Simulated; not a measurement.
A set of 12 reactions (group exchange), with CCSD(T)/CBS values in kJ/mol:

| reaction | ΔE |
| --- | --- |
| `C[CH2][SnH]([F])[Cl]` + GeH₄ → `[F][SnH]([Cl])[GeH3]` + `CC` | -56.0 |
| `C=CC(C)S` + `[OH][MgH]` → `[CH3][Mg][OH]` + `C=CCS` | -23.0 |
| `[NH2][GaH][SiH3]` + `C=N` → `N=[CH][GaH][NH2]` + SiH₄ | 33.6 |
| `C[C](=O)[SnH3]` + `C[NH][SnH3]` → `[SnH3][SnH3]` + `CNC(C)=O` | -155.4 |
| `B[SiH2]C` + `BBr` → `C[SiH2]BBr` + BH₃ | -6.1 |
| `CC(Cl)BN` + `O/C=C/BF` → `NBBF` + `CC(Cl)/C=C/O` | 112.4 |
| `CB[SiH3]` + `CC(N)S` → `CC(N)([SiH3])S` + `BC` | -15.8 |
| `[OH][Al]([SiH3])[Cl]` + `C#C/C=C/F` → `C#C/C=C\[SiH3]` + `[OH][Al]([F])[Cl]` | -245.3 |
| `C[O][Sn][F]` + `CC(=O)OC(C)C` → `CC(C)[O][Sn][F]` + `COC(C)=O` | -3.0 |
| `[Cl][GeH]([Cl])[GeH3]` + `C[SiH2]C` → `C[SiH](C)[GeH3]` + `[Cl][GeH2][Cl]` | 19.9 |
| `NC(=O)[SiH](F)Cl` + `C#CCC` → `C#CC[SiH](F)Cl` + `CC(N)=O` | -44.1 |
| `COB(OC)OC` + `CCC(=O)S` → `COB(S)OC` + `CCC(=O)OC` | 18.6 |

Computed with an electronic-structure code on PBE0-D4/def2-TZVP structures; ΔE is electronic, products minus reactants. CCSD(T)/CBS is the MP2 limit (def2-TZVPP, def2-QZVPP) plus CCSD(T) − MP2 in def2-TZVPP, frozen cores. This one scheme is used for every species. Double bonds are as drawn, so ΔE can hold a change between cis and trans. DFT in def2-TZVPP. def2 core potentials past Kr. For Br, Ga, Ge, Mg, Sn outer-core shells are correlated without core-valence functions, which leaves a few kJ/mol of doubt a bond. Scalar relativity is left out up to krypton. One conformer a species, not always the lowest.

(1) Give the mean, mean absolute and largest difference (level minus CCSD(T)/CBS, kJ/mol) for: PBE-D4, r2SCAN-D4, ωB97M-V, PBE, r2SCAN, PBE0, HF/def2-TZVPP, SCS-MP2/def2-TZVPP, CCSD(T)/def2-TZVPP, HF/def2-QZVPP, SCS-MP2/def2-QZVPP, HF/CBS(def2), MP2/CBS(def2), CCSD/CBS(def2). (Estimate.)

The largest T1 diagnostic in the set is 0.017, for `C[O][Sn][F]` (customary mark 0.02).

CCSD(T)/CBS is a level of theory with its own doubt, and the functionals carry their triple-zeta basis error, so these figures describe this set and don't rank the functionals.

Answers

(1) The calculation gave: 
```tsv
level	mean	mean absolute	largest
PBE-D4	4.0	7.6	40.3
r2SCAN-D4	1.6	5.3	17.1
ωB97M-V	0.6	3.9	10.8
PBE	4.7	9.6	44.3
r2SCAN	1.7	5.6	18.1
PBE0	2.5	9.1	34.1
HF/def2-TZVPP	0.9	7.0	-17.1
SCS-MP2/def2-TZVPP	-0.1	3.3	-8.1
CCSD(T)/def2-TZVPP	1.4	2.2	6.1
HF/def2-QZVPP	0.8	6.5	-15.6
SCS-MP2/def2-QZVPP	-0.9	3.3	-12.8
HF/CBS(def2)	0.8	6.5	-15.4
MP2/CBS(def2)	-3.2	4.6	-19.8
CCSD/CBS(def2)	-0.2	1.4	-3.3
```

Wall times of runs on species here (4 to 17 atoms): PBE-D4/def2-TZVPP single point (48 runs), 0.45 to 12 s each on 2 to 4 threads, plus one NVIDIA H100 GPU for 6 of the runs; B97M-V/def2-TZVPP single point (34 runs), 1.1 to 16 s each on 2 to 4 threads, plus one NVIDIA H100 GPU for 2 of the runs; MP2/def2-QZVPP single point (37 runs), 3.4 to 32 s each on 2 to 4 threads, plus one NVIDIA H100 GPU for 8 of the runs; PBE0-D4/def2-TZVP vibrational analysis (33 runs), 3.5 s to 3.2 min each on 2 to 4 threads, plus one NVIDIA H100 GPU for 3 of the runs. They ran on various AMD EPYC, Arm Neoverse and Intel Xeon processors (where recorded). Some hosts and some GPUs were shared, and the program was a development build.
